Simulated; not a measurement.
Geometry optimisation, DFT r2SCAN, scalar-relativistic, plane waves, PAW.

Input:

```yaml
crystal:
  lattice:
    - [7.573114, 0.0, 0.0]
    - [2.524371, 4.372339, 0.0]
    - [0.0, 0.0, 15.676426]
  atoms:
    - { symbol: H, position: [0.1111111, 0.1666667, 0.0637901] }
    - { symbol: H, position: [0.4444444, 0.1666667, 0.0637901] }
    - { symbol: H, position: [0.7777778, 0.1666667, 0.0637901] }
    - { symbol: H, position: [0.1111111, 0.6666667, 0.0637901] }
    - { symbol: H, position: [0.4444444, 0.6666667, 0.0637901] }
    - { symbol: H, position: [0.7777778, 0.6666667, 0.0637901] }
    - { symbol: C, position: [0.1111111, 0.1666667, 0.1339591] }
    - { symbol: C, position: [0.4444444, 0.1666667, 0.1339591] }
    - { symbol: C, position: [0.7777778, 0.1666667, 0.1339591] }
    - { symbol: C, position: [0.1111111, 0.6666667, 0.1339591] }
    - { symbol: C, position: [0.4444444, 0.6666667, 0.1339591] }
    - { symbol: C, position: [0.7777778, 0.6666667, 0.1339591] }
    - { symbol: C, position: [-0.1111111, 0.3333333, 0.1668292] }
    - { symbol: C, position: [0.2222222, 0.3333333, 0.1668292] }
    - { symbol: C, position: [0.5555556, 0.3333333, 0.1668292] }
    - { symbol: C, position: [-0.1111111, 0.8333333, 0.1668292] }
    - { symbol: C, position: [0.2222222, 0.8333333, 0.1668292] }
    - { symbol: C, position: [0.5555556, 0.8333333, 0.1668292] }
    - { symbol: C, position: [-0.1111111, 0.3333333, 0.2654394] }
    - { symbol: C, position: [0.2222222, 0.3333333, 0.2654394] }
    - { symbol: C, position: [0.5555556, 0.3333333, 0.2654394] }
    - { symbol: C, position: [-0.1111111, 0.8333333, 0.2654394] }
    - { symbol: C, position: [0.2222222, 0.8333333, 0.2654394] }
    - { symbol: C, position: [0.5555556, 0.8333333, 0.2654394] }
    - { symbol: C, position: [0.0, 0.0, 0.2983094] }
    - { symbol: C, position: [0.3333333, 0.0, 0.2983094] }
    - { symbol: C, position: [0.6666667, 0.0, 0.2983094] }
    - { symbol: C, position: [0.0, 0.5, 0.2983094] }
    - { symbol: C, position: [0.3333333, 0.5, 0.2983094] }
    - { symbol: C, position: [0.6666667, 0.5, 0.2983094] }
    - { symbol: C, position: [0.8763789, 0.6070178, 0.3818744] }
    - { symbol: O, position: [0.8763789, 0.6070178, 0.4558709] }
basis:
  ecutwfc: 500.0
kpoints:
  mp_grid: { grid: [2, 3, 1] }
hamiltonian:
  xc: r2scan
  pseudopotentials: { kind: paw, paw: { folder: soft_1 } }
scf:
  occupations: { method: gaussian, width: 0.05 }
  lower_state_search: "off"
relax:
  f_tol: 0.03
  max_steps: 60
  adjacent_minimum: "off"
  constraints:
    - { sites: [0, 1, 2, 3, 4, 5, 6, 7, 8, 9, 10, 11, 12, 13, 14, 15, 16, 17] }
```

Launched with:

```bash
$ dft run input.yaml --threads 4 --pin off --max-ram 10240MiB --backend cpu --events-out ev --progress --plain --runs-dir out
```

Problem. Where does it end, and by what steps?

Solution. The forces met the threshold. Limits of this set-up: coarse k mesh, thin slab, slab without dipole correction, no dispersion correction for a molecule that may bind weakly, a typed lattice constant that wasn't relaxed here. After 12 steps the energy has fallen by 2.768 eV; O32 moved furthest, 0.59 Å. Joined: C27–C31 (2.24 → 1.68 Å).

```json
{"step": "0", "energy less start (eV)": "0.0000", "largest force component (eV/Å)": "4.907", "accepted": "yes"}
{"step": "1", "energy less start (eV)": "-1.9171", "largest force component (eV/Å)": "2.851", "accepted": "yes"}
{"step": "2", "energy less start (eV)": "-2.4461", "largest force component (eV/Å)": "0.696", "accepted": "yes"}
{"step": "3", "energy less start (eV)": "-2.5377", "largest force component (eV/Å)": "0.404", "accepted": "yes"}
{"step": "4", "energy less start (eV)": "-2.5749", "largest force component (eV/Å)": "0.371", "accepted": "yes"}
{"step": "5", "energy less start (eV)": "-2.6394", "largest force component (eV/Å)": "0.484", "accepted": "yes"}
{"step": "6", "energy less start (eV)": "-2.7190", "largest force component (eV/Å)": "0.285", "accepted": "yes"}
{"step": "7", "energy less start (eV)": "-2.7533", "largest force component (eV/Å)": "0.443", "accepted": "yes"}
{"step": "8", "energy less start (eV)": "-2.7600", "largest force component (eV/Å)": "0.554", "accepted": "yes"}
{"step": "9", "energy less start (eV)": "-2.7647", "largest force component (eV/Å)": "0.169", "accepted": "yes"}
{"step": "10", "energy less start (eV)": "-2.7601", "largest force component (eV/Å)": "0.461", "accepted": "no"}
{"step": "11", "energy less start (eV)": "-2.7676", "largest force component (eV/Å)": "0.070", "accepted": "yes"}
{"step": "12", "energy less start (eV)": "-2.7679", "largest force component (eV/Å)": "0.023", "accepted": "yes"}
```

```xyz
32
Lattice="7.5731 0.0000 0.0000 2.5244 4.3723 0.0000 0.0000 0.0000 15.6764" Properties=species:S:1:pos:R:3
H 1.262 0.729 1.000
H 3.787 0.729 1.000
H 6.311 0.729 1.000
H 2.524 2.915 1.000
H 5.049 2.915 1.000
H 7.573 2.915 1.000
C 1.262 0.729 2.100
C 3.787 0.729 2.100
C 6.311 0.729 2.100
C 2.524 2.915 2.100
C 5.049 2.915 2.100
C 7.573 2.915 2.100
C 0.000 1.457 2.615
C 2.524 1.457 2.615
C 5.049 1.457 2.615
C 1.262 3.644 2.615
C 3.787 3.644 2.615
C 6.311 3.644 2.615
C -0.022 1.458 4.228
C 2.517 1.461 4.356
C 5.044 1.439 4.360
C 1.292 3.659 4.077
C 3.785 3.647 4.312
C 6.301 3.622 4.194
C -0.001 0.004 4.544
C 2.525 -0.004 4.560
C 5.095 -0.108 4.719
C 1.199 2.283 4.729
C 3.778 2.176 4.568
C 6.295 2.173 4.558
C 8.113 3.234 5.954
O 8.111 3.244 7.130
```

Whether the end is a true minimum wasn't checked by a vibrational analysis.

Time of the run: 4.8 min on 4 threads of Arm Neoverse V1, with other jobs on the host, peak memory 1.9 GiB.
